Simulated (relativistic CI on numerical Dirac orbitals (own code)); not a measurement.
## Inner-shell lines of Er⁶¹⁺

Computed by Dirac-Coulomb-Breit CI, orbitals from a KLI potential per configuration, model QED (radiative potential, 1s self-energy scaled to tabulated hydrogen-like ionisation energies), valence Slater integrals scaled by 0.9 (own radial code, finite nucleus).

Configurations in the expansion: 1s²2s²2p³, 1s2s²2p⁴, 1s2s²2p³3p, 1s²2s2p⁴, 1s2s2p⁵, 1s2s2p⁴3p. Levels of other configurations are missing.

The table holds the strongest lines. The upper levels have an inner-shell vacancy. Auger decay, open to those above the ionisation limit, is not computed, and radiative decays to configurations outside the model are missing too. Absolute energies can be off by a few tenths of a per cent, and at this charge the scaling can make term splittings too narrow, so close lines can change order. LS names give the leading component, which can be well under half, for lower levels too. Brackets number the levels in order of energy.

```csv
λ (Å),Upper,Lower,A (s⁻¹),gA (s⁻¹)
0.254934,1s2s2p⁵ ⁴P°5/2 [21],1s²2s2p⁴ ²D5/2 [10],5.28e+15,3.17e+16
0.25481,1s2s²2p⁴ ⁴P5/2 [14],1s²2s²2p³ ²D°5/2 [3],5.59e+15,3.35e+16
0.25475,1s2s2p⁵ ⁴P°5/2 [21],1s²2s2p⁴ ⁴P3/2 [9],6.46e+15,3.88e+16
0.254706,1s2s²2p⁴ ⁴P5/2 [14],1s²2s²2p³ ⁴S°3/2 [2],6.68e+15,4.01e+16
0.254671,1s2s2p⁵ ⁴P°3/2 [27],1s²2s2p⁴ ⁴P1/2 [13],8.20e+15,3.28e+16
0.254635,1s2s²2p⁴ ²D5/2 [18],1s²2s²2p³ ²P°3/2 [8],8.39e+15,5.04e+16
0.254551,1s2s²2p⁴ ²P3/2 [15],1s²2s²2p³ ²D°5/2 [3],1.03e+16,4.12e+16
0.24981,1s2s2p⁵ ⁴P°5/2 [21],1s²2s2p⁴ ⁴P5/2 [5],1.13e+16,6.79e+16
0.249703,1s2s2p⁵ ²P°1/2 [23],1s²2s2p⁴ ²P3/2 [7],2.01e+16,4.01e+16
0.249637,1s2s²2p⁴ ²P3/2 [15],1s²2s²2p³ ²P°3/2 [1],2.27e+16,9.06e+16
0.24957,1s2s²2p⁴ ²D5/2 [18],1s²2s²2p³ ²D°5/2 [3],1.11e+16,6.66e+16
0.249527,1s2s²2p⁴ ²D3/2 [20],1s²2s²2p³ ²P°1/2 [4],6.93e+15,2.77e+16
0.249509,1s2s2p⁵ ⁴P°3/2 [27],1s²2s2p⁴ ²D5/2 [10],1.75e+16,7.00e+16
0.249491,1s2s²2p⁴ ⁴P3/2 [17],1s²2s²2p³ ⁴S°3/2 [2],7.32e+15,2.93e+16
0.249486,1s2s2p⁵ ²P°3/2 [22],1s²2s2p⁴ ⁴P5/2 [5],1.64e+16,6.57e+16
0.24946,1s2s2p⁵ ²P°3/2 [24],1s²2s2p⁴ ²P3/2 [7],1.06e+16,4.25e+16
0.249385,1s2s2p⁵ ⁴P°1/2 [26],1s²2s2p⁴ ⁴P3/2 [9],2.02e+16,4.04e+16
0.249356,1s2s²2p⁴ ²P1/2 [19],1s²2s²2p³ ⁴S°3/2 [2],1.88e+16,3.75e+16
0.249304,1s2s²2p⁴ ²D3/2 [20],1s²2s²2p³ ²D°5/2 [3],1.31e+16,5.24e+16
0.249251,1s2s²2p⁴ ⁴P1/2 [25],1s²2s²2p³ ²P°3/2 [8],2.35e+16,4.71e+16
```

Cost: the run behind this took 0.47 s (wall time) on one thread (processor not recorded).
